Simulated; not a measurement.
Reactions of `NN[SiH3]`.

Isolated molecules relaxed with PBE0-D4/def2-TZVP; ΔE leaves out vibrations. CBS: MP2 limit from def2 TZ/QZ plus the TZ coupled-cluster correction, frozen cores. This one scheme is used for every species, atoms too. Functionals use def2-TZVPP. Open shells (•) are unrestricted, without spin–orbit coupling. Spin–orbit coupling would lower the free atoms: a little for Si. def2 core potentials past Kr. For Cd, Ga, Ge, Hf outer-core shells are correlated without core-valence functions, so the limit isn't a true one: a few kJ/mol of doubt a bond, and 10 to 20 or more in all where bonds break to atoms. Scalar relativity is left out up to krypton. Each species was taken in one conformer, which may not be the lowest. Close contacts that the SMILES don't draw, and that count in the energies: S···Al 2.54 Å in `[AlH2][O]CS`; S···Al 2.50 Å in `[AlH2][O]CS[SiH3]`.

```
                                                                          reaction  r2SCAN-D4 (eV)  CCSD(T)/CBS(def2) (eV)
          `NN[SiH3]` + `[CH3][Ga]([CH3])[OH]` → `[CH3][Ga]([CH3])[O][SiH3]` + `NN`           -0.65                   -0.68
`NN[SiH3]` + `C[O][Hf]([NH2])([OH])[OH]` → `C[O][Hf]([NH2])([OH])[O][SiH3]` + `NN`           -0.78                   -0.83
                                                      `NN[SiH3]` → `NN` + `[SiH2]`            3.07                    2.85
                        `NN[SiH3]` + `[OH][GeH2][F]` → `[F][GeH2][O][SiH3]` + `NN`           -0.57                   -0.63
                                                 `NN[SiH3]` → `[NH]N`• + `[SiH3]`•            3.17                    3.57
                           `NN[SiH3]` + `[AlH2][O]CS` → `[AlH2][O]CS[SiH3]` + `NN`           -0.18                   -0.19
                            `NN[SiH3]` + `[OH][Cd][F]` → `[F][Cd][O][SiH3]` + `NN`           -0.63                   -0.67
                                                    `NN[SiH3]` → 6 H• + 2 N• + Si•           28.28                   28.58
              `NN[SiH3]` + `[OH][Ga]([OH])[SH]` → `[OH][Ga]([SH])[O][SiH3]` + `NN`           -0.59                   -0.63
```

Largest T1 diagnostic: 0.021, for `[NH]N`•.

Wall-clock times of runs on species here (3 to 16 atoms): PBE0-D4/def2-TZVPP single point (17 runs), 0.25 to 4.9 s each on 2 to 4 threads, plus one NVIDIA H100 GPU for 3 of the runs; PBE0-D4/def2-TZVP vibrational analysis (15 runs), 0.9 s to 3.9 min each on 2 to 4 threads, plus one NVIDIA H100 GPU for 3 of the runs. They ran on various AMD EPYC and Arm Neoverse processors (where recorded). Some hosts and some GPUs were shared, so the times are rough. The program was a development build.
